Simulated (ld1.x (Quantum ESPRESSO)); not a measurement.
# U (Z = 92), TM: configuration errors across variants

- Element: U
- Generator: ld1.x (Quantum ESPRESSO) 7.5
- Type: norm-conserving Troullier–Martins (Kleinman–Bylander form)
- Functional: PBE
- Relativity: scalar-relativistic
- Frozen core: [Rn]
- Valence charge: 6
- Reference configuration: 5f3 6d1 7s2 7p0
- Partial waves: 7s (bound): rc 3.45 bohr; 7p (bound, empty): rc 3.45 bohr; 6d (bound): rc 4.00 bohr; 5f (bound): rc 1.70 bohr
- Local potential: all-electron potential smoothed inside 2.30 bohr (lloc = -2)
- Core correction: a·sin(br)/r model core inside 1.25 bohr

All-electron excitation energies from the reference (eV): (1) 5f3 6d1 7s1 7p0 6.706; (2) 5f3 6d1 7s0 7p0 18.754; (3) 5f3 6d0 7s0 7p0 36.900; (4) 5f3 6d2 7s0 7p0 8.219; (5) 5f4 6d0 7s1 7p0 6.098; (6) 5f3 6d1 7s0 7p2 6.559.

Tests that are not counted but printed errors over 1 eV. “base”: 5f2 6d2 7s2 7p0 (solver errors, printed error -160 eV). “wave 6d (bound): rc 4.00 bohr becomes 6d (bound): rc 3.54 bohr”: 5f2 6d2 7s2 7p0 (solver errors, printed error -189 eV). “wave 7p (bound): rc 3.45 bohr becomes 7p (bound): rc 3.62 bohr”: 5f2 6d2 7s2 7p0 (solver errors, printed error -186 eV). “wave 5f (bound): rc 1.70 bohr becomes 5f (bound): rc 2.30 bohr”: 5f2 6d2 7s2 7p0 (solver errors, printed error -160 eV). “all radii but the core radius scaled by about 0.74 (s 2.56, p 2.56, d 2.96, f 1.26 bohr); local potential all-electron potential smoothed inside 1.70 bohr (lloc = -2)”: 5f3 6d1 7s0 7p2 (solver errors, printed error -7.6 eV).

1 further variants failed, have other tests or too few solved ones, and are left out.

A true bound ghost makes a file unfit for plane-wave use even where its test errors are small: the radial tests pick states by their node count and pass the ghost by. Where a test does run into it, the solver fails or the error is huge.

Errors AE − PS in meV (a dash: test not solved or not reliable):

| change | (1) | (2) | (3) | (4) | (5) | (6) | bound ghosts |
| --- | --- | --- | --- | --- | --- | --- | --- |
| base | -13 | -70 | -277 | -48 | -418 | -74 | s, p |
| wave 6d (bound): rc 4.00 bohr becomes 6d (bound): rc 3.54 bohr | -13 | -69 | -284 | -51 | -409 | -74 | s, p |
| local potential all-electron potential smoothed inside 4.18 bohr (lloc = -2) | -14 | -80 | -298 | -51 | -542 | -25 | none |
| wave 7p (bound): rc 3.45 bohr becomes 7p (bound): rc 3.62 bohr | -13 | -70 | -277 | -48 | -418 | -67 | s, p |
| wave 5f (bound): rc 1.70 bohr becomes 5f (bound): rc 2.30 bohr | -13 | -70 | -274 | -48 | -341 | -74 | s, p |
| wave 7s (bound): rc 3.45 bohr becomes 7s (bound): rc 2.60 bohr | -14 | -64 | -303 | -31 | -390 | -76 | s, p |
| local potential the p channel | -17 | -90 | – | -53 | -668 | -21 | s |
| all radii but the core radius scaled by about 0.74 (s 2.56, p 2.56, d 2.96, f 1.26 bohr); local potential all-electron potential smoothed inside 1.70 bohr (lloc = -2) | -10 | -64 | -310 | -37 | -311 | – | p, s |

**Question.** Give the same row for: core correction a·sin(br)/r model core inside 1.16 bohr.

**Answer.** -13, -71, -277, -48, -421, -74; bound ghosts: s, p. Not counted: 5f2 6d2 7s2 7p0 (solver errors, printed error -188 eV).

Cost: 9 timed runs behind this needed 2.3 to 3.6 s of wall time each (median 2.5 s), on one thread (processor not recorded).
